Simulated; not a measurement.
Reactions of `[SH][AlH][SH]`.

Computed with an electronic-structure code on PBE0-D4/def2-TZVP structures; ΔE is electronic, products minus reactants. CCSD(T)/CBS is the MP2 limit (def2-TZVPP, def2-QZVPP) plus CCSD(T) − MP2 in def2-TZVPP, frozen cores. Small cases extrapolate CCSD(T) itself. DFT in def2-TZVPP. No spin–orbit coupling; open shells (•) take unrestricted orbitals. One conformer a species, not always the lowest.

| reaction | HF/CBS(def2) (kJ/mol) | PBE0-D4 (kJ/mol) | r2SCAN-D4 (kJ/mol) | CCSD(T)/CBS(def2) (kJ/mol) |
| --- | --- | --- | --- | --- |
| `[SH][AlH][SH]` + `NC[SiH3]` → `[SiH3]C[NH][AlH][SH]` + H₂S | 29 | 29 | 26 | 24 |
| `[SH][AlH][SH]` + `SBCl` → `[AlH2][SH]` + `SB(S)Cl` | 64 | 51 | 53 | 55 |
| `[SH][AlH][SH]` + `NCF` → `FC[NH][AlH][SH]` + H₂S | 29 | 36 | 33 | 29 |
| `[SH][AlH][SH]` + `[OH]`• → `[SH][Al][SH]`• + H₂O | -82 | -162 | -158 | -160 |
| `[SH][AlH][SH]` + `CNBS` → `C[NH][AlH][SH]` + `SBS` | 80 | 74 | 71 | 72 |
| `[SH][AlH][SH]` + `B[SiH](O)[SiH3]` → `[OH][Al]([SH])[SH]` + `B[SiH2][SiH3]` | -54 | -58 | -61 | -61 |
| `[SH][AlH][SH]` + `[SiH3]C1(S)CO1` → `[SH][Al]([SH])[SH]` + `[SiH3]C1CO1` | -162 | -151 | -152 | -152 |

Largest T1 diagnostic: 0.015, for `[SH][Al][SH]`•.

Extrapolated directly: `[SH][AlH][SH]` + `[OH]`• → `[SH][Al][SH]`• + H₂O.

Wall times of runs on species here (2 to 13 atoms): PBE0-D4/def2-TZVPP single point (21 runs), 0.2 to 7.5 s each; PBE0-D4/def2-TZVP vibrational analysis (19 runs), 0.8 s to 5.3 min each. They ran on 2 to 4 threads of various AMD EPYC, Arm Neoverse and Intel Xeon processors (where recorded). Some hosts were shared, and the program was a development build.
